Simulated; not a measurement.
Calculated with an electronic-structure code (gas phase, PBE0-D4/def2-TZVP geometries, no zero-point term in ΔE). CCSD(T)/CBS adds triple-zeta CCSD(T) − MP2 to the extrapolated MP2 energy (def2 sets, frozen cores). This one scheme is used for every species. DFT in def2-TZVPP. One conformer a species, not always the lowest.

Consider the cleavage of the B–B bond: `CBBN` + `NC=O` → `NBNC=O` + `BC`.

`CBBN`:

Z-matrix (Å, degrees):
```
C
B 1 1.563
H 1 1.094 2 113.6
H 1 1.103 2 104.6 3 -113.8
H 1 1.092 2 116.1 3 128.9
B 2 1.676 1 124.6 3 -149.5
H 2 1.207 1 115.9 3 37.2
N 6 1.393 2 126.8 1 94.1
H 6 1.209 2 117.6 1 -85.9
H 8 1.006 6 123.0 2 179.6
H 8 1.006 6 124.0 2 0.3
```

`NC=O`:

```xyz
6

N    -0.113    0.188    0.656
C     0.111   -0.184   -0.623
O     0.809   -1.107   -0.962
H     0.323   -0.326    1.402
H    -0.705    0.968    0.875
H    -0.424    0.460   -1.348
```

`NBNC=O`:

Z-matrix (Å, degrees):
```
N
B 1 1.397
H 1 1.006 2 125.1
H 1 1.004 2 121.5 3 -180.0
N 2 1.443 1 120.1 3 -0.0
H 2 1.188 1 120.4 3 180.0
C 5 1.373 2 126.2 1 180.0
H 5 1.009 2 120.3 1 -0.1
O 7 1.201 5 125.9 2 -0.1
H 7 1.108 5 112.2 2 179.9
```

`BC`:

```xyz
7

B    -0.706   -0.239   -0.466
C     0.498    0.246    0.378
H    -1.528   -0.977    0.000
H    -0.807    0.060   -1.622
H     0.329    0.271    1.456
H     1.258   -0.539    0.212
H     0.956    1.177    0.042
```

```json
{"level": "PBE-D4", "ΔE (kJ/mol)": "-89.1", "difference from CCSD(T)/CBS": "14.4"}
{"level": "revPBE-D4", "ΔE (kJ/mol)": "-90.9", "difference from CCSD(T)/CBS": "12.6"}
{"level": "CAM-B3LYP-D4", "ΔE (kJ/mol)": "-103.9", "difference from CCSD(T)/CBS": "-0.4"}
{"level": "ωB97X-V", "ΔE (kJ/mol)": "-100.1", "difference from CCSD(T)/CBS": "3.4"}
{"level": "PBE-QIDH", "ΔE (kJ/mol)": "-103.0", "difference from CCSD(T)/CBS": "0.5"}
{"level": "PBE0", "ΔE (kJ/mol)": "-94.0", "difference from CCSD(T)/CBS": "9.5"}
{"level": "r2SCANh", "ΔE (kJ/mol)": "-100.0", "difference from CCSD(T)/CBS": "3.5"}
{"level": "CAM-B3LYP", "ΔE (kJ/mol)": "-103.4", "difference from CCSD(T)/CBS": "0.1"}
{"level": "HF/def2-SVP", "ΔE (kJ/mol)": "-121.6", "difference from CCSD(T)/CBS": "-18.1"}
{"level": "MP2/def2-SVP", "ΔE (kJ/mol)": "-117.0", "difference from CCSD(T)/CBS": "-13.5"}
{"level": "CCSD(T)/def2-SVP", "ΔE (kJ/mol)": "-112.3", "difference from CCSD(T)/CBS": "-8.8"}
{"level": "MP2/def2-TZVPP", "ΔE (kJ/mol)": "-109.9", "difference from CCSD(T)/CBS": "-6.4"}
{"level": "SCS-MP2/def2-TZVPP", "ΔE (kJ/mol)": "-110.4", "difference from CCSD(T)/CBS": "-6.9"}
{"level": "CCSD/def2-TZVPP", "ΔE (kJ/mol)": "-105.9", "difference from CCSD(T)/CBS": "-2.4"}
{"level": "HF/CBS(def2)", "ΔE (kJ/mol)": "-116.0", "difference from CCSD(T)/CBS": "-12.5"}
{"level": "CCSD/CBS(def2)", "ΔE (kJ/mol)": "-104.1", "difference from CCSD(T)/CBS": "-0.6"}
{"level": "CCSD(T)/CBS", "ΔE (kJ/mol)": "-103.5", "difference from CCSD(T)/CBS": "0"}
```

Largest T1 diagnostic among the species: 0.016.

Leaving LDA and LC-ωPBE aside and taking each functional with its dispersion term where it has one, the values, not all of them listed here, spread over 18.6 kJ/mol, from BHLYP-D4 to PBE-D4. LDA lies −4.2 kJ/mol from PBE without D4. In def2-TZVPP, CCSD(T) changes the Hartree–Fock value by +10.5 kJ/mol (the triples alone add +0.6 kJ/mol) and MP2 changes it by +5.9 kJ/mol. From PBE to PBE0 (25 % exact exchange), in def2-TZVPP and without D4, ΔE moves by −5.6 kJ/mol.

CCSD(T)/CBS has its own doubt, a few kJ/mol and more with outer-core shells, so smaller differences from it don't rank the levels.

Wall times of runs on species here (6 to 11 atoms): revPBE-D4/def2-TZVPP single point (4 runs), 0.3 to 4.4 s each; LC-wPBE/def2-TZVPP single point (4 runs), 0.45 to 5.5 s each; BHLYP-D4/def2-TZVPP single point (4 runs), 0.4 to 6 s each; B3LYP-D4/def2-TZVPP single point (4 runs), 0.4 to 9 s each; PBE0-D4/def2-TZVP relaxation (4 runs), 1.9 to 46 s each; PBE0-D4/def2-TZVP vibrational analysis (4 runs), 7 s to 4.6 min each. They ran on 2 to 4 threads of various AMD EPYC and Arm Neoverse processors (where recorded). Some hosts were shared with other jobs. The program was a development build.
